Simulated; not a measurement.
A nudged elastic band was laid between two geometries of C₂H₅AlFNS (11 atoms, charge 0, multiplicity 1).

These are results of an electronic-structure code, RKS PBE0-D4/def2-SVP, not measurements.

```yaml
movable_images: 7
climbing_image: from the first iteration
spring: 5.0 eV/Å²
optimiser: fire
start_path: through a guess of the saddle point
force_threshold: 0.05 eV/Å
iteration_limit: 45
end_points: relaxed
```

Image 0:

```xyz
11
Properties=species:S:1:pos:R:3
C -1.697 0.442 -0.934
S -1.116 0.548 0.779
C 0.333 -0.508 0.696
F -0.063 -1.795 0.372
N 1.467 -0.083 -0.085
Al 2.009 -0.092 1.577
H -1.845 -0.610 -1.215
H -0.997 0.924 -1.633
H -2.661 0.967 -0.986
H 1.404 0.035 -1.092
H 3.230 0.115 2.542
```

Image 8:

```xyz
11
Properties=species:S:1:pos:R:3
C -1.197 0.619 -1.467
S -1.140 0.699 0.180
C 0.184 -0.498 0.771
F -0.397 -1.751 0.773
N 1.327 -0.361 -0.062
Al 1.881 -0.045 1.573
H -1.479 -0.297 -1.986
H -1.251 1.586 -1.964
H -2.137 -0.046 0.792
H 1.177 -0.304 -1.073
H 3.098 0.341 2.485
```

**Question.** What changes between the two ends?

**Answer.** Bonds broken: C1–H9. Bonds formed: S2–H9.

**Question.** Give the energies along the band, and the barrier.

**Answer.** It did not converge within its limit. The highest image is number 6 of 0 to 8, 374.3 kJ/mol above the first end and 125.2 kJ/mol above the last; the last end lies 249.1 kJ/mol above the first. The band didn't meet its force threshold, so its energies are provisional: the largest band force was still 0.25 eV/Å, and over the last iterations the top stayed at 3.88 eV. The orbitals stay closed-shell, which can raise the energy where a bond breaks towards radicals; this wasn't checked here.

| image | path coordinate (Å) | energy (kJ/mol) | C1–H9 (Å) | S2–H9 (Å) |
| --- | --- | --- | --- | --- |
| 0 | 0.00 | 0.0 | 1.10 | 2.38 |
| 1 | 0.29 | 0.8 | 1.10 | 2.38 |
| 2 | 0.57 | 3.7 | 1.10 | 2.38 |
| 3 | 0.91 | 4.7 | 1.10 | 2.34 |
| 4 | 1.36 | 31.0 | 1.09 | 2.13 |
| 5 | 1.88 | 195.8 | 1.21 | 1.75 |
| 6 | 2.44 | 374.3 | 1.68 | 1.41 |
| 7 | 3.36 | 257.1 | 2.41 | 1.37 |
| 8 | 4.27 | 249.1 | 2.54 | 1.39 |

Run time: 32 min on 2 threads of Arm Neoverse N1, with other jobs on the host, peak memory 0.32 GiB.
